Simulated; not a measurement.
`C[SiH2][SiH2]S` + `BN[SiH3]` → `BN([SiH3])[SiH2]C` + `[SiH3]S` at 298.15 K and 1 bar (cleavage of the Si–Si bond).

Program: an electronic-structure code. Geometries: PBE0-D4/def2-TZVP. ΔE: electronic, gas phase. CBS: MP2 limit from def2 TZ/QZ plus the TZ coupled-cluster correction, frozen cores. Each species was taken in one conformer, which may not be the lowest.

```json
{"species": "`C[SiH2][SiH2]S`", "CCSD(T)/CBS energy (Eh)": "-1018.83085", "H − E (kJ/mol)": "235.5", "S (J/(mol·K))": "372.9"}
{"species": "`BN[SiH3]`", "CCSD(T)/CBS energy (Eh)": "-372.22946", "H − E (kJ/mol)": "182.4", "S (J/(mol·K))": "292.7"}
{"species": "`BN([SiH3])[SiH2]C`", "CCSD(T)/CBS energy (Eh)": "-701.80462", "H − E (kJ/mol)": "308.1", "S (J/(mol·K))": "381.4"}
{"species": "`[SiH3]S`", "CCSD(T)/CBS energy (Eh)": "-689.27336", "H − E (kJ/mol)": "102.7", "S (J/(mol·K))": "272.7"}
```

H − E and S are ideal-gas, rigid-rotor, harmonic terms from PBE0-D4/def2-TZVP, for one conformer and one mirror image of each species. 1 Eh = 2625.50 kJ/mol, R = 8.31446 J/(mol·K).

**Question.** By hand: ΔE, ΔH, ΔS and ΔG.

**Answer.** ΔE = (-701.80462) + (-689.27336) − (-1018.83085) − (-372.22946) = -0.01767 Eh = -46.4 kJ/mol. Δ(H − E) = 308.1 + 102.7 − 235.5 − 182.4 = -7.1, so ΔH = -53.5 kJ/mol. ΔS = 381.4 + 272.7 − 372.9 − 292.7 = -11.5 J/(mol·K). ΔG = -53.5 − 298.15 × (-11.5)/1000 = -50.1 kJ/mol.

**Question.** By hand: the equilibrium constant, and the temperature at which ΔG would vanish if ΔH and ΔS stayed fixed.

**Answer.** log₁₀ K = −ΔG/(RT ln 10) = 8.8. ΔG = 0 at ΔH/ΔS = 4652 K, far beyond where these terms or the molecules hold.

The number of gas molecules stays the same, so ΔS is small and ΔH decides. A doubt of 5 kJ/mol in ΔE shifts log₁₀ K by 0.9 here. Other conformers and mirror images would add mixing entropy, several J/(mol·K) or more a flexible species. Modes under 60 cm⁻¹, often nearly free rotors, make the harmonic entropy too high. These are equilibria of isolated gas molecules and say nothing of rates. Largest T1 diagnostic: 0.012 (customary marks: 0.02 for closed shells, 0.045 for open ones).

Wall-clock times of runs on species here (6 to 15 atoms): PBE0-D4/def2-TZVP relaxation (4 runs), 7.5 to 31 s each on 2 to 4 threads, plus one NVIDIA H100 GPU for one of the runs; PBE0-D4/def2-TZVP vibrational analysis (4 runs), 28 s to 2.6 min each on 2 to 4 threads, plus one NVIDIA H100 GPU for one of the runs. They ran on various AMD EPYC and Arm Neoverse processors (where recorded). Some hosts and some GPUs were shared, so the times are rough. The program was a development build.
